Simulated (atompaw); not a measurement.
## Pseudopotential generation for thallium (Tl): PAW (atompaw), LDA (PW92), scalar-relativistic.

Tl, PAW, made with atompaw 4.2.0.5 (LDA (PW92), scalar-relativistic). Core [Xe] 4f14, reference 5d10 6s2 6p1. Waves: 6s (bound): rc 2.25 bohr; 6s channel at 1.6 Ry: rc 2.25 bohr; 6p (bound): rc 2.45 bohr; 6p channel at 3.6 Ry: rc 2.45 bohr; 5d (bound): rc 2.45 bohr; 5d channel at 1.5 Ry: rc 1.70 bohr. Local part: ultrasoft scheme with l = 3 at 1 Ry, radius 1.80 bohr. Core correction: smooth core density matched at 1.70 bohr. Augmentation charge: sinc compensation charge, radius 2.10 bohr; PAW radius 2.45 bohr; waves and projectors: custom polynom2 7 10 vanderbiltortho.

All-electron outer shells of the reference configuration (LDA (PW92), scalar-relativistic, ld1.x):

```json
{"shell": "4f", "level (eV)": "-114.40", "outermost node (bohr)": "–", "outermost maximum (bohr)": "0.36"}
{"shell": "5p", "level (eV)": "-76.26", "outermost node (bohr)": "0.50", "outermost maximum (bohr)": "0.90"}
{"shell": "5d", "level (eV)": "-15.62", "outermost node (bohr)": "0.53", "outermost maximum (bohr)": "1.11"}
{"shell": "6s", "level (eV)": "-9.83", "outermost node (bohr)": "1.04", "outermost maximum (bohr)": "2.08"}
{"shell": "6p", "level (eV)": "-2.58", "outermost node (bohr)": "1.23", "outermost maximum (bohr)": "2.91"}
```

(1) Does this generation succeed?

Answers

(1) No. atompaw 4.2.0.5 stopped with "atompaw: The overlap operator has at least one negative eigenvalue!": the overlap operator built from these waves and projectors is not positive definite.

Time and hardware: the atompaw run behind this lasted 11 s of wall time on one thread (processor not recorded).
